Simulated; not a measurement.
`S[SiH2][SiH2]CCl` + `B[CH2][GeH3]` → `BC[SiH2]S` + `ClC[SiH2][GeH3]`  (redistribution)

Computed with an electronic-structure code on PBE0-D4/def2-TZVP structures; ΔE is electronic, products minus reactants. CCSD(T)/CBS is the MP2 limit (def2-TZVPP, def2-QZVPP) plus CCSD(T) − MP2 in def2-TZVPP, frozen cores. DFT in def2-TZVPP. B3LYP here is the variant with VWN-RPA as its local correlation; programs differ in this. For Ge outer-core shells are correlated without core-valence functions, which leaves a few kJ/mol of doubt a bond. Scalar relativity is left out up to krypton. One conformer a species, not always the lowest.

Task: Is it downhill or uphill in electronic energy at CCSD(T)/CBS, and by how much? (Estimate.)

Result: the program gave: Downhill: ΔE = -29.8 kJ/mol.

Task: What do these levels give: PBE-D4, r2SCAN-D4, ωB97M-V, PBE0, B3LYP, HF/def2-TZVPP, SCS-MP2/def2-TZVPP, CCSD/def2-TZVPP, MP2/def2-QZVPP, SCS-MP2/def2-QZVPP, MP2/CBS(def2), CCSD/CBS(def2)? (Best estimate.)

Result: The calculation gave: PBE-D4 -27.5, r2SCAN-D4 -31.4, ωB97M-V -35.9, PBE0 -28.8, B3LYP -29.7, HF/def2-TZVPP -31.7, SCS-MP2/def2-TZVPP -29.9, CCSD/def2-TZVPP -29.8, MP2/def2-QZVPP -31.4, SCS-MP2/def2-QZVPP -30.1, MP2/CBS(def2) -31.7, CCSD/CBS(def2) -30.6 kJ/mol.

Largest T1 diagnostic among the species: 0.011.

Wall times of runs on species here (10 to 12 atoms): PBE-D4/def2-TZVPP single point (4 runs), 2.6 to 4.1 s each; CCSD(T)/def2-TZVPP single point (4 runs), 81 s to 8.1 min each. They ran on 2 to 4 threads of Arm Neoverse V1 or Arm Neoverse V2. The hosts were shared, so the times are rough. The program was a development build.
